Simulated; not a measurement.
Start from `B[CH]([SiH3])[ZnH]` and change one atom or group to get `BC(F)[SiH3]`.

PBE0-D4/def2-TZVP geometries, multiplicity 1.

Scalar relativity is left out up to krypton.

```json
{"property": "HOMO energy (PBE/def2-TZVPP) / eV", "`B[CH]([SiH3])[ZnH]`": "-6.88"}
{"property": "HOMO–LUMO gap (B3LYP/def2-TZVPP) / eV", "`B[CH]([SiH3])[ZnH]`": "5.90"}
{"property": "LUMO energy (B3LYP/def2-TZVPP) / eV", "`B[CH]([SiH3])[ZnH]`": "-1.87"}
{"property": "size of the dipole moment (ωB97M-V/def2-TZVPP) / D", "`B[CH]([SiH3])[ZnH]`": "1.26"}
{"property": "HOMO energy (ωB97M-V/def2-TZVPP) / eV", "`B[CH]([SiH3])[ZnH]`": "-10.10"}
{"property": "HOMO energy (PBE0/def2-TZVPP) / eV", "`B[CH]([SiH3])[ZnH]`": "-7.97"}
```

(1) Give the same properties after the change, and the shifts. (Estimate.)

## Answers

(1) Computed: 
```tsv
property	`BC(F)[SiH3]`	shift
HOMO energy (PBE/def2-TZVPP) / eV	-7.01	-0.13
HOMO–LUMO gap (B3LYP/def2-TZVPP) / eV	6.44	0.54
LUMO energy (B3LYP/def2-TZVPP) / eV	-1.76	0.11
size of the dipole moment (ωB97M-V/def2-TZVPP) / D	1.56	0.30
HOMO energy (ωB97M-V/def2-TZVPP) / eV	-10.68	-0.58
HOMO energy (PBE0/def2-TZVPP) / eV	-8.42	-0.45
```

With PBE0 the HOMO falls by 0.45 eV and the LUMO rises by 0.11 eV, so the gap widens by about 0.56 eV. PBE moves the HOMO by -0.13 eV and ωB97M-V by -0.58 eV. Dipoles are sizes alone; their direction can turn.

B3LYP here is the variant with VWN-RPA as its local correlation; programs differ in this.

Positive LUMOs are unbound, so they and the gaps depend on the basis.

Wall times of runs on species here (10 to 11 atoms): PBE0-D4/def2-TZVPP single point (2 runs), 3.3 to 3.4 s each on 2 to 4 threads; B97M-V/def2-TZVPP single point, 13 s on 2 threads; PBE0-D4/def2-TZVP relaxation (2 runs), 39 to 55 s each on 2 to 4 threads; PBE0-D4/def2-TZVP vibrational analysis, 2.2 min on 2 threads. They ran on Arm Neoverse V1 or Arm Neoverse V2. The hosts were shared, so the times are rough. The program was a development build.
